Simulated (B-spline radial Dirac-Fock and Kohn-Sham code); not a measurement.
## Compton profile of Db⁶⁴⁺

System: dubnium as Db⁶⁴⁺ in the configuration [Kr] 4d5 (predicted ground configuration).

Input file task.json (cfg lists n, l and occupation; rrms is the nuclear radius in fm):

```json
{"items": [{
  "Z": 105,
  "q": 64,
  "cfg": [[1, 0, 2], [2, 0, 2], [2, 1, 6], [3, 0, 2], [3, 1, 6], [3, 2, 10], [4, 0, 2], [4, 1, 6], [4, 2, 5]],
  "A": 268,
  "rrms": 5.9599,
  "do": ["scatter"],
  "s": [0.0, 0.08, 0.1, 0.12, 0.15, 0.18, 0.22, 0.27, 0.34, 0.42, 0.51, 0.63, 0.77, 0.95, 1.17, 1.44, 1.77, 2.17, 2.67, 3.29, 4.04, 4.97, 6.12],
  "pz": [0, 0.1, 0.14, 0.2, 0.28, 0.39, 0.54, 0.76, 1.1, 1.5, 2.1, 3.0, 4.2, 5.8, 8.2, 12.0, 16.0, 23.0, 32.0, 45.0, 63.0],
  "hv_scatter": [1000, 5000, 8047.8, 10000, 20000, 30000, 200000, 1000000]
}]}
```

Launch: `python xray_run.py task.json out`

Method: the impulse approximation on Dirac-Fock orbitals of the configuration average with a finite nucleus. Computed with a radial B-spline solver. pz is in atomic units of momentum; subshell profiles are per electron, for a selection of subshells; open shells are spread over both j values by their weights.

```
  pz  J total   J 3p1/2   J 3p3/2   J 3d3/2   J 4d5/2
   0    1.306    0.0271    0.0313    0.0201    0.0421
0.76    1.302    0.0271    0.0313    0.0201    0.0421
 1.1    1.297    0.0271    0.0313    0.0201    0.0421
 1.5    1.289    0.0271    0.0313    0.0201    0.0421
 2.1    1.273    0.0270    0.0312    0.0201    0.0421
   3    1.237    0.0270    0.0312    0.0201    0.0420
 4.2    1.169    0.0269    0.0309    0.0201    0.0415
 5.8    1.049    0.0264    0.0300    0.0200    0.0394
 8.2   0.8421    0.0248    0.0272    0.0199    0.0314
  12   0.5807    0.0201    0.0195    0.0188    0.0136
  16   0.4192    0.0135    0.0109    0.0163   0.00422
  23   0.2461   0.00469   0.00290    0.0101   0.00269
  32   0.1277   0.00124   0.00147   0.00412   0.00162
  45  0.05693  0.000962   0.00122  0.000961  0.000390
  63  0.02339  0.000656  0.000497  0.000143  5.07e-05
```

J(0) = 1.306. The 4p3/2 subshell gives the largest part, 17 %.

Mean momentum ⟨p⟩ by subshell (a.u.): 1s1/2 148, 2s1/2 52.4, 2p1/2 67.1, 2p3/2 48.4, 3s1/2 25.5, 3p1/2 30.2, 3p3/2 24.8, 3d3/2 29.5, 3d5/2 28.1, 4s1/2 15.2, 4p1/2 17.0, 4p3/2 15.0, 4d3/2 17.0, 4d5/2 16.5.
